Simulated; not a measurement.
Reactions of CH5BS, SMILES `CBS`.

Gas-phase electronic energies from the program, PBE0-D4/def2-TZVP geometries. CBS: MP2 limit from def2 TZ/QZ plus the TZ coupled-cluster correction, frozen cores. This one scheme is used for every species. DFT in def2-TZVPP. B3LYP here is the variant with VWN-RPA as its local correlation; programs differ in this. For Ga outer-core shells are correlated without core-valence functions, which leaves a few kJ/mol of doubt a bond. Scalar relativity is left out up to krypton. One conformer a species, not always the lowest.

```json
{"reaction": "`CBS` + `[SiH3]SC1CO1` → `CB([SiH3])S` + `SC1CO1`", "CCSD(T)/CBS(def2) (kcal/mol)": "17.4"}
{"reaction": "`CBS` + `[CH3][Al]([Cl])[GaH2]` → `[CH3][Al]([Cl])[BH]S` + `[CH3][GaH2]`", "CCSD(T)/CBS(def2) (kcal/mol)": "13.4"}
{"reaction": "`CBS` + `[OH][AlH][Cl]` → `SB[O][AlH][Cl]` + CH₄", "CCSD(T)/CBS(def2) (kcal/mol)": "?"}
{"reaction": "`CBS` + NH₃ → `NBS` + CH₄", "CCSD(T)/CBS(def2) (kcal/mol)": "-26.4"}
```

(1) Fill in the missing values. (Best estimate.)

Largest T1 diagnostic: 0.014, for `CB([SiH3])S`.

## Answers

(1) The program gave: `CBS` + `[OH][AlH][Cl]` → `SB[O][AlH][Cl]` + CH₄: -28.9 kcal/mol.

Wall-clock times of runs on species here: PBE0-D4/def2-TZVP vibrational analysis (11 runs), 1.7 s to 4.2 min each. They ran on 2 to 4 threads of various AMD EPYC and Arm Neoverse processors (where recorded), plus one NVIDIA H100 GPU for one of the runs. Some shared hosts and GPUs; development build.
